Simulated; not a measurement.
Species: Mg3+. Configuration: 1s1 2s2 2p5 3d1 (not the ground configuration).

Calculated with a radial shooting solver on a logarithmic mesh with Libxc functionals: Dirac Kohn-Sham, BLYP, spin-unpolarised, spherical densities, finite nucleus; open shells are shared between the two j in proportion to 2j + 1; Fermi nuclear charge, rms radius 3.057 fm.

Energy parts (eV):
| part | energy |
|---|---|
| total | -3987.293 |
| kinetic | 3992.571 |
| electron-nucleus | -9330.681 |
| Hartree | 1671.820 |
| exchange-correlation | -321.003 |

Orbitals (lengths in bohr, moments of r in powers of bohr):
orbital     occ.  eigenvalue (eV)     <r>
1s1/2          1        -1444.401  0.1273
2s1/2          2        -155.9054  0.6257
2p1/2    1.66667        -126.1976  0.5685
2p3/2    3.33333        -125.7423  0.5703
3d3/2        0.4         -21.2567   2.392
3d5/2        0.6         -21.2536   2.393

The highest occupied level is 3d5/2 at -21.254 eV. The electron density at the nucleus is 657.2 e/bohr^3. Summed over all electrons, <r^2> = 9.676 bohr^2, which gives a Langevin (diamagnetic) susceptibility term of -7.66 x 10^-6 cm^3/mol. The density falls to 0.001 e/bohr^3 at r = 3.56 bohr.

The calculation behind this took 0.09 s (wall time) on one thread (processor not recorded).
